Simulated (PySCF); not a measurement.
# At⁶¹⁺: ionisation energy

At⁶¹⁺ [Ar] 3d6 [3d3/2^4 3d5/2^2, M_J = 4] → At⁶²⁺ [Ar] 3d5 [3d3/2^4 3d5/2^1, M_J = 5/2], as a difference of total energies. Calculation: PySCF 2.14, in an even-tempered Gaussian basis (15 s from 19 bohr⁻², ratio 2.8; 13 p from 25 bohr⁻², ratio 2.8; 8 d from 25 bohr⁻², ratio 2.8; 3 f from 85 bohr⁻², ratio 3); the two-component X2C-1e Hamiltonian. Correlated levels: [Ne] frozen; the 72 highest virtual spinors dropped. "Screened" scales the spin-orbit matrix elements by Boettger's factors to mimic the two-electron term; Breit and QED terms are absent.

| method | ionisation energy (eV) |
| --- | --- |
| GHF (spin-free) | 6639.6 |
| GMP2 (spin-free) | 6640.7 |
| GHF (screened spin-orbit) | 6606.9 |
| GMP2 (screened spin-orbit) | 6606.7 |

Breit and QED terms and the two-electron picture change are absent.

The spin-free rows relax to the high-spin LS determinant and lack the spin-orbit shift.

The labels give the starting determinants; with spin-orbit coupling the two ends relaxed to ⟨J²⟩ = 20.00, ⟨L²⟩ = 13.58, ⟨S²⟩ = 2.76 and ⟨J²⟩ = 8.75, ⟨L²⟩ = 6.99, ⟨S²⟩ = 2.66.

For comparison: 6604 ± 12 eV (theoretical estimate listed by NIST; NIST Atomic Spectra Database, ionization energies).
